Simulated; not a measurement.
Input: A basis named .json is the Basis Set Exchange file of that set.

Input:
```yaml
crystal:
  periodic: [false, false, false]
  atoms:
    - {symbol: Ir, position_ang: [0.00000000, 0.00000000, 0.00000000]}
basis:
  gaussian:
    orbitals: def2-QZVPPD.json
    fitting: {mean_field: def2-universal-jkfit, correlation: def2-QZVPPD-RIFIT.json}
total_charge: -1
magnetization: {spin_polarized: true, initial_magnetization: 2}
correlation: {method: mp2, electrons: outside_noble_gas}
scf: {lower_state_search: full}
```

Q: Which total energy does the run end on?

A: -103.75162 Eh (RI-MP2/def2-QZVPPD). The basis has 88 functions.
